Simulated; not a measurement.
Two structures of C3H10AlCl, singlet, reached by relaxing down either side of one saddle point (PBE0-D4/def2-TZVP). Energies are electronic, without zero-point energy. Program: an electronic-structure code. Basis: def2-TZVPP and def2-QZVPP. Cores are frozen in the correlated methods. Extrapolation: Hartree–Fock as exp(−7.88 √X), correlation as X^−2.97. First:

Al1  (0.488, -0.742, -0.558)
Cl2  (2.227, -0.198, -1.647)
C3  (0.778, -1.467, 1.221)
C4  (-1.189, -0.698, -1.540)
H5  (0.779, 1.763, -0.057)
C6  (-0.055, 2.009, 0.607)
H7  (1.183, -2.483, 1.154)
H8  (-0.143, -1.520, 1.808)
H9  (1.508, -0.874, 1.779)
H10  (-1.235, -1.533, -2.247)
H11  (-2.061, -0.776, -0.884)
H12  (-1.282, 0.219, -2.128)
H13  (-0.647, 2.794, 0.138)
H14  (-0.703, 1.151, 0.797)
H15  (0.351, 2.355, 1.556)
(Å)

Second:

Al1  (-0.157, -0.147, 0.070)
Cl2  (2.099, 0.485, -1.352)
C3  (0.666, -1.488, 1.242)
C4  (-1.250, -0.720, -1.456)
H5  (1.977, 1.689, -0.922)
C6  (-0.296, 1.717, 0.700)
H7  (1.048, -2.350, 0.686)
H8  (-0.072, -1.878, 1.953)
H9  (1.491, -1.081, 1.834)
H10  (-0.843, -1.606, -1.952)
H11  (-2.261, -0.985, -1.123)
H12  (-1.362, 0.064, -2.210)
H13  (-0.438, 2.435, -0.116)
H14  (-1.168, 1.829, 1.356)
H15  (0.569, 2.035, 1.291)
(Å)

Q: Which bonds change from the first to the second?

A: C₂H₆AlCl ([CH3][Al]([CH3])[Cl]) + CH₄ → C₃H₉Al ([CH3][Al]([CH3])[CH3]) + HCl; bonds formed: Al1–C6, Cl2–H5; bonds broken: Al1–Cl2, H5–C6.

Q: Give the saddle point's structure and its height above each. (An estimate is asked for; the value comes from the calculation.)

A: The calculation gives: 197.8 kJ/mol above the first and 24.3 kJ/mol above the second (CCSD(T) at an estimated basis limit (MP2 extrapolated from triple and quadruple zeta, plus CCSD(T) − MP2 in triple zeta)).
```xyz
15
angstrom
Al 0.0062 -0.2096 -0.0646
Cl 2.0898 0.6123 -1.3106
C 0.7115 -1.4606 1.2567
C -1.2440 -0.6771 -1.4883
H 1.2330 1.3293 -0.4944
C -0.0985 1.7214 0.5586
H 1.1192 -2.3588 0.7841
H -0.0782 -1.7917 1.9407
H 1.5039 -1.0170 1.8656
H -0.9545 -1.6028 -1.9933
H -2.2509 -0.8350 -1.0868
H -1.3171 0.1066 -2.2465
H -0.3991 2.4966 -0.1512
H -0.9812 1.5563 1.1970
H 0.6601 2.1302 1.2328
```

The T1 diagnostic stays at or below 0.010. The start structure is not quite a true minimum (one mode of 47i cm⁻¹).

Labels in which every atom is bracketed show which atoms are joined, not bond orders.

For scale, one of the runs: CCSD(T)/def2-TZVPP, 317 basis functions, launched by `dft run in.yaml --threads 8 --pin off --events-out ev --progress --plain --max-ram 19148MiB`. Hardware: 8 CPU threads of an AMD EPYC 7B13, shared host. Wall time 2.3 min; peak host memory 12 GiB.
